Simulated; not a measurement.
All-electron atom: Sg2+ in [Rn] 5f14 6d2 7s1 6f1 (not the ground configuration).

Calculated with a radial shooting solver on a logarithmic mesh with Libxc functionals: scalar-relativistic Kohn-Sham, LDA (Slater exchange, VWN5 correlation), spin-unpolarised, spherical densities, finite nucleus; Fermi nuclear charge, rms radius 5.97 fm (estimated from 0.836 A^(1/3) + 0.57 fm).

Energy parts (hartree):
total: -40433.7533
kinetic: 51201.7333
electron-nucleus: -105621.2652
Hartree: 14580.2822
exchange-correlation: -594.5036

Orbitals (lengths in bohr, moments of r in powers of bohr):
orbital	occ.	eigenvalue (hartree)	<r^4>	<r>	<r^2>	<1/r>
1s	2	-6085.931	8.816e-08	0.01088	0.0001704	163.0
2s	2	-1207.085	0.00001115	0.04561	0.002495	38.53
2p	6	-941.5875	0.00001217	0.04466	0.002456	29.09
3s	2	-318.8510	0.0003935	0.1184	0.01611	13.92
3p	6	-247.3632	0.0005385	0.1263	0.01855	11.34
3d	10	-198.6085	0.0004272	0.1159	0.01570	10.31
4s	2	-88.56995	0.007461	0.2532	0.07237	6.106
4p	6	-65.37017	0.01141	0.2798	0.08885	5.112
4d	10	-46.80401	0.01390	0.2888	0.09579	4.595
4f	14	-28.76207	0.01324	0.2763	0.08823	4.249
5s	2	-22.17259	0.1136	0.5056	0.2858	2.870
5p	6	-14.56104	0.2006	0.5792	0.3766	2.393
5d	10	-7.99424	0.3661	0.6616	0.4965	2.025
6s	2	-4.23067	2.377	1.077	1.294	1.248
6p	6	-2.36428	6.147	1.352	2.047	0.9621
5f	14	-1.98879	1.394	0.8590	0.8732	1.525
7s	1	-0.94085	76.11	2.560	7.293	0.4950
6d	2	-0.92048	31.32	1.966	4.413	0.6447
7p	0	-0.58787	237.2	3.391	12.83	0.3698
7d	0	-0.31015	1284	5.183	30.01	0.2440
6f	1	-0.24311	1282	4.992	28.43	0.2402

The highest occupied level is 6f at -6.615 eV. The configuration is held as typed, so some empty levels lie below it. The electron density at the nucleus is 2.33e+07 e/bohr^3 (large components only). Summed over all electrons, <r^2> = 82.63 bohr^2, which gives a Langevin (diamagnetic) susceptibility term of -65.4 x 10^-6 cm^3/mol. The density falls to 0.001 e/bohr^3 at r = 4.62 bohr.

The run behind this took 0.29 s on one thread (processor not recorded).
